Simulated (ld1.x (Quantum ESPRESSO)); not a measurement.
Pseudopotential generation for Th: TM, LDA (PZ), fully relativistic.

```json
{"Element": "Th (Z = 90)", "Generator": "ld1.x (Quantum ESPRESSO) 7.5", "Type": "norm-conserving Troullier–Martins (Kleinman–Bylander form)", "Functional": "LDA (PZ)", "Relativity": "fully relativistic", "Frozen core": "[Xe] 4f14 5d10", "Valence charge": "12", "Reference configuration": "5f0 6s2 6p6 6d2 7s2 7p0", "Partial waves": "6s (bound): rc 1.65 bohr; 6p (bound): rc 1.70 bohr; 6d (bound): rc 2.95 bohr; 5f (bound, empty): rc 1.60 bohr", "Local potential": "all-electron potential smoothed inside 1.45 bohr (lloc = -2)", "Core correction": "a·sin(br)/r model core, default radius (core density twice the valence density)"}
```

Open shells are filled in proportion to 2j + 1 (rel_dist='average').

Occupied shells without a wave of their own: 7s. They enter only through the test configuration that unscreens the potential, and ld1.x also counts them in the model core charge.

All-electron outer shells of the reference configuration (LDA (PZ), scalar-relativistic, ld1.x):

```csv
shell,level (eV),outermost node (bohr),outermost maximum (bohr)
5p,-190.54,0.42,0.73
5d,-90.96,0.44,0.84
6s,-46.16,0.81,1.40
6p,-23.48,0.92,1.67
7s,-4.57,1.82,3.49
5f,-3.99,0.46,1.15
6d,-3.21,1.13,2.43
7p,-1.34,2.27,4.89
```

Problem. Does this generation succeed?

Solution. No. ld1.x (Quantum ESPRESSO) 7.5 stopped with "run_pseudo: Errors in PS-KS equation": the pseudo-atom solver did not find the valence states with the expected number of nodes, which is the usual sign of a ghost state. Before that it printed "Warning: n=2, l=0 expected 1 nodes, found 2".

Time and hardware: the run behind this lasted 1.5 s of wall time on one thread (processor not recorded).
